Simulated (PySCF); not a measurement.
The multiplicity was assumed; other spin states weren't computed. The geometry has D4d symmetry (within 0.05 Å) and had no frequency check at the DFT level, so a distortion to lower symmetry isn't ruled out.

```xyz
24

Si     3.0605    -0.0005    -0.0004
Si     2.1645     2.1637     0.0011
Si     0.0006     3.0604     0.0019
Si    -2.1635     2.1643     0.0017
Si    -3.0603     0.0004     0.0003
Si    -2.1646    -2.1638    -0.0012
Si    -0.0006    -3.0602    -0.0019
Si     2.1635    -2.1643    -0.0016
O      3.5698     1.4784    -0.6848
O      2.1324     0.8821     1.0823
O      1.4794     3.5689     0.6873
O      0.8834     2.1326    -1.0807
O     -1.4780     3.5702    -0.6828
O     -0.8824     2.1314     1.0835
O     -3.5692     1.4787     0.6865
O     -2.1317     0.8840    -1.0810
O     -3.5700    -1.4775    -0.6859
O     -2.1323    -0.8837     1.0817
O     -1.4791    -3.5698     0.6832
O     -0.8838    -2.1312    -1.0833
O      1.4778    -3.5693    -0.6875
O      0.8827    -2.1324     1.0804
O      3.5694    -1.4796     0.6839
O      2.1318    -0.8827    -1.0829
```

Charge 0, multiplicity 1.

**Question.** Give the Mulliken and meta-Löwdin atomic charges from CAM-B3LYP-D3(BJ)/def2-SVP // B3LYP-D3(BJ)/def2-SVP run with PySCF.

**Answer.** 
```csv
atom,Mulliken (e),meta-Löwdin (e)
Si1,0.98,1.52
Si2,0.98,1.52
Si3,0.98,1.52
Si4,0.98,1.52
Si5,0.98,1.52
Si6,0.98,1.52
Si7,0.98,1.52
Si8,0.98,1.52
O9,-0.49,-0.74
O10,-0.48,-0.78
O11,-0.49,-0.74
O12,-0.48,-0.78
O13,-0.49,-0.74
O14,-0.48,-0.78
O15,-0.49,-0.74
O16,-0.48,-0.78
O17,-0.49,-0.74
O18,-0.48,-0.78
O19,-0.49,-0.74
O20,-0.48,-0.78
O21,-0.49,-0.74
O22,-0.48,-0.78
O23,-0.49,-0.74
O24,-0.48,-0.78
```
